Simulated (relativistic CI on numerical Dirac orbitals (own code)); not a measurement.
Radial parameters of At L

These numbers are calculated, not measured: Dirac-Coulomb-Breit CI, separate exchange-only KLI orbitals for each configuration, model QED (radiative potential, 1s self-energy scaled to tabulated hydrogen-like ionisation energies), unscaled Slater integrals (own radial code, finite nucleus).

Slater integrals F^k, G^k are unscaled and averaged over j, outside the closed core [Ar] 3d10; ζ comes from projecting the Hamiltonian with its Breit term on Σ l·s of the shell.

- 4s2 4p5 4d: ζ(4p) = 1.0512e+06, F^2(4p,4d) = 294730, G^1(4p,4d) = 362260, G^3(4p,4d) = 232930, ζ(4d) = 131110 cm⁻¹; <r>(4p) = 0.3392, <r^2>(4p) = 0.1305, <r>(4d) = 0.3372, <r^2>(4d) = 0.1301 (bohr units).
- 4s2 4p5 4f: ζ(4p) = 1.0487e+06, F^2(4p,4f) = 300840, G^2(4p,4f) = 226660, G^4(4p,4f) = 169560, ζ(4f) = 25960 cm⁻¹; <r>(4p) = 0.3394, <r^2>(4p) = 0.1307, <r>(4f) = 0.3097, <r^2>(4f) = 0.108 (bohr units).
- 4s 4p6 4d: G^2(4s,4d) = 290820, ζ(4d) = 131660 cm⁻¹; <r>(4s) = 0.3284, <r^2>(4s) = 0.1215, <r>(4d) = 0.3372, <r^2>(4d) = 0.1301 (bohr units).

Averages of the first 10 configurations, taken without configuration mixing, which lowers the lowest level and can move excited configurations by several eV; other configurations of the list can lie among them:

```
Configuration  Parity  States  Average energy above the lowest level (eV)
      4s2 4p6    even       1                                         0.3
   4s2 4p5 4d     odd      60                                       289.0
   4s2 4p5 4f    even      84                                       547.4
    4s 4p6 4d    even      20                                       566.0
    4s 4p6 4f     odd      28                                       824.7
    4p6 4d 4f     odd     140                                      1393.3
   4s2 4p5 5s     odd      12                                      1067.8
      4p6 4d2    even      45                                      1137.2
      4p5 4d3     odd     720                                      1422.1
   4p5 4d2 4f    even    3780                                      1675.2
```

Run time: the calculation behind this took 2 s (wall time) on one thread of Arm Neoverse N1. The host was shared with other jobs, which can slow a run.
